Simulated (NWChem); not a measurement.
# CH6AlAsO; SMILES C[O][AlH][AsH2]

```xyz
10

Al    -0.7058    -0.6795    -0.0045
As     0.1383     1.6124    -0.0473
H      1.1469     1.3025     1.0663
H     -0.9381     2.0522     0.9571
H     -2.2470    -1.0719    -0.0876
O      0.4574    -1.9318     0.0076
C      0.3387    -3.3373    -0.0377
H      0.8681    -3.7269    -0.9168
H      0.7966    -3.7791     0.8566
H     -0.7074    -3.6740    -0.0899
```
Atoms are numbered in this order, from 1.

Computed with NWChem. Coordinates come from a B3LYP/6-31G* (spherical d) optimisation. Total energies compare along this basis series because the functional is fixed.

| level | basis functions | energy (Ha) | highest occupied level (eV) | orbital gap (eV) | dipole (D) |
|---|---|---|---|---|---|
| Hartree-Fock/cc-pVDZ | 103 | -2592.3594 | -9.43 | 11.21 | 1.57 |
| Hartree-Fock/aug-cc-pVDZ | 163 | -2592.3732 | -9.47 | 10.23 | 1.43 |
| Hartree-Fock/cc-pVTZ | 221 | -2592.4867 | -9.45 | 11.11 | 1.49 |
